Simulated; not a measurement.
Isolated molecules relaxed with PBE0-D4/def2-TZVP; ΔE leaves out vibrations. CCSD(T)/CBS adds triple-zeta CCSD(T) − MP2 to the extrapolated MP2 energy (def2 sets, frozen cores). This one scheme is used for every species. Functionals use def2-TZVPP. HSE06 is defined as in plane-wave codes. Each species was taken in one conformer, which may not be the lowest.

Reaction (silylene loss): `NC(=S)[SiH2][SiH3]` → `NC([SiH3])=S` + `[SiH2]`

| species | HSE06 energy (Eh) |
| --- | --- |
| `NC(=S)[SiH2][SiH3]` | -1073.78649 |
| `NC([SiH3])=S` | -783.20971 |
| `[SiH2]` | -290.47957 |

Work out ΔE.

ΔE = (-783.20971) + (-290.47957) − (-1073.78649) = 0.09721 Eh = +2.65 eV. CCSD(T)/CBS gives +2.53 eV.

Largest T1 diagnostic among the species: 0.018.

Leaving LDA and LC-ωPBE aside and taking each functional with its dispersion term where it has one, the values, not all of them listed here, spread over 0.37 eV, from BLYP-D4 to r2SCAN0-D4. LDA lies +0.36 eV from PBE without D4. At CCSD(T), def2-SVP lies −0.15 eV from the extrapolated value and def2-TZVPP −0.08 eV. From BLYP to BHLYP (50 % exact exchange), in def2-TZVPP and without D4, ΔE moves by +0.21 eV.

Wall-clock times of runs on species here (3 to 12 atoms): BLYP-D4/def2-TZVPP single point (3 runs), 0.25 to 3.1 s each; PBE0-D4/def2-TZVP vibrational analysis (3 runs), 0.9 s to 3.4 min each. They ran on 2 to 4 threads of Arm Neoverse V1 (where recorded). Some hosts were shared, and the program was a development build.
